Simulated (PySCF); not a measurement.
(E)-2-bromo-1-fluoroprop-1-ene (C₃H₄BrF), SMILES C(=C\F)(/Br)C.

Geometry: PBE0-D3(BJ)/def2-SVP.

Two levels are set side by side: TDDFT-PBE/def2-SVPD (PySCF) and TDDFT-CAM-B3LYP/def2-SVPD (PySCF). Vertical, same geometry. The lowest singlet is HOMO→LUMO 99 % with PBE and HOMO→LUMO 90 % with the other functional; states are paired by order. Differences are taken from unrounded values.

| quantity | TDDFT-CAM-B3LYP |
|---|---|
| lowest singlet excitation (eV) | 5.42 |
| lowest triplet excitation (TDA) (eV) | 4.06 |
| first bright state (f over 0.05) (eV) | 6.57 |
| its oscillator strength | 0.24 |

Question: What does TDDFT-PBE give, and how far is it from TDDFT-CAM-B3LYP? (The exact figures need the calculation; the answer reports its results.)

Answer: 
```tsv
quantity	TDDFT-PBE	TDDFT-PBE minus TDDFT-CAM-B3LYP
lowest singlet excitation (eV)	4.91	-0.51
lowest triplet excitation (TDA) (eV)	4.06	0.00
first bright state (f over 0.05) (eV)	5.90	-0.67
its oscillator strength	0.15	-0.09
```

Functionals without exact exchange tend to place singlet excitations lower, as here. Differences between two approximate levels are no errors against the true value.

Rough cost on one machine, each run with all the roots and properties that it gave: TDDFT-CAM-B3LYP against TDDFT-PBE about 5 times.
